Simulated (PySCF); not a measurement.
Isomers of C6H8FNS, mass 145.036 u with the commonest isotopes. Method: PBE0/pcSseg-1 in PySCF (dipole) on a GFN2-xTB geometry, gas phase. One conformer each, none proved a minimum here; rigid rotors.

Question: Order these by radius of gyration √(Σ m r²/M), largest first.
A. `[N:1]#[C:2][C@:3]1([F:4])[CH2:5][CH2:6][CH2:7][CH2:8][S:9]1` with C2–C3–C5–C6 179°, C3–C5–C6–C7 62°, C5–C6–C7–C8 -63°, C6–C7–C8–S9 65°
B. `[CH3:1][NH:2][c:3]1[c:4]([F:5])[cH:6][s:7][c:8]1[CH3:9]` with C1–N2–C3–C4 32°
C. `[CH3:1][S:2]/[C:3](=[CH:4]/[F:5])[C@@H:6]([CH3:7])[C:8]#[N:9]` with C1–S2–C3–C4 -3°, S2–C3–C6–C7 115°

Answer: C (2.211 Å), B (2.103 Å), A (1.999 Å).

Question: Order these by rotational constant B, smallest first.
A. `[N:1]#[C:2][C@:3]1([F:4])[CH2:5][CH2:6][CH2:7][CH2:8][S:9]1` with C2–C3–C5–C6 179°, C3–C5–C6–C7 62°, C5–C6–C7–C8 -63°, C6–C7–C8–S9 65°
B. `[CH3:1][S:2]/[C:3](=[CH:4]/[F:5])[C@@H:6]([CH3:7])[C:8]#[N:9]` with C1–S2–C3–C4 -3°, S2–C3–C6–C7 115°
C. `[CH3:1][NH:2][c:3]1[c:4]([F:5])[cH:6][s:7][c:8]1[CH3:9]` with C1–N2–C3–C4 32°

Answer: B (917.0 MHz), A (1171 MHz), C (1284 MHz).

Question: Order these by rotational constant C, smallest first.
A. `[CH3:1][NH:2][c:3]1[c:4]([F:5])[cH:6][s:7][c:8]1[CH3:9]` with C1–N2–C3–C4 32°
B. `[CH3:1][S:2]/[C:3](=[CH:4]/[F:5])[C@@H:6]([CH3:7])[C:8]#[N:9]` with C1–S2–C3–C4 -3°, S2–C3–C6–C7 115°
C. `[N:1]#[C:2][C@:3]1([F:4])[CH2:5][CH2:6][CH2:7][CH2:8][S:9]1` with C2–C3–C5–C6 179°, C3–C5–C6–C7 62°, C5–C6–C7–C8 -63°, C6–C7–C8–S9 65°

Answer: A (794.8 MHz), B (820.3 MHz), C (987.3 MHz).

| SMILES | point group | Ia (u·Å²) | Ib (u·Å²) | Ic (u·Å²) | κ | μa (D) | μb (D) | μc (D) |
| --- | --- | --- | --- | --- | --- | --- | --- | --- |
| N#C[C@]1(F)CCCCS1 | C1 | 216.13 | 431.51 | 511.86 | -0.73 | 4.87 | 1.40 | 0.40 |
| CNc1c(F)csc1C | C1 | 253.50 | 393.58 | 635.86 | -0.18 | 0.31 | 2.00 | 0.71 |
| CS/C(=C/F)[C@@H](C)C#N | C1 | 251.09 | 551.11 | 616.08 | -0.84 | 4.43 | 0.16 | 2.53 |

Run times: 3 timed runs behind this (PBE0/pcSseg-1 NMR shielding; inputs of 17 atoms) needed 24 to 44 s of wall time each, on one thread of Arm Neoverse V1 (where recorded). Some hosts were shared with other jobs, which can slow a run.
